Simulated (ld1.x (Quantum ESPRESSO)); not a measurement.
# Building the RRKJ potential for Pu (Z = 94) (LDA (PZ), scalar-relativistic).

```json
{"Element": "plutonium", "Generator": "ld1.x (Quantum ESPRESSO) 7.5", "Type": "norm-conserving RRKJ (Kleinman–Bylander form)", "Functional": "LDA (PZ)", "Relativity": "scalar-relativistic", "Frozen core": "[Xe] 4f14 5d10 6s2", "Valence charge": "14", "Reference configuration": "5f6 6p6 6d0 7s1.5 7p0.5", "Partial waves": "7s (bound): rc 3.15 bohr; 6p (bound): rc 3.05 bohr; 6d (bound, empty): rc 3.80 bohr; 5f (bound): rc 1.25 bohr", "Local potential": "all-electron potential smoothed inside 3.65 bohr (lloc = -1)", "Core correction": "a·sin(br)/r model core inside 1.10 bohr"}
```

Occupied shells without a wave of their own: 7p. They enter only through the test configuration that unscreens the potential, and ld1.x also counts them in the model core charge.

Task: Is a potential produced?

Result: No. ld1.x (Quantum ESPRESSO) 7.5 stopped with "compute_chi: n is too large": near the origin the numerical χ = (ε − T − V_loc)φ did not join its small-r series within 0.05 bohr.

The run behind this lasted 0.26 s of wall time on one thread (processor not recorded).
